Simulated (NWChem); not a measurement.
```
          SMILES         formula  geometry optimised at
-  -------------  --------------  ---------------------
A      [F][GeH3]           GeH3F          PBE0/def2-SVP
B  [Ge]([OH])[F]  GeHOF, singlet    PBE-D3(BJ)/def2-SVP
C   [SiH3][GaH2]          GaSiH5          PBE0/def2-SVP
D     O[SiH](F)F         SiH2OF2          PBE0/def2-SVP
```

**Question.** Rank by lowest singlet excitation energy, lowest first, as NWChem gives it at B3LYP/aug-cc-pVDZ, full TDDFT. Flexible species stand in one conformer each, which need not be the lowest.

**Answer.** C (4.02 eV), B (4.76 eV), A (7.44 eV), D (8.20 eV)
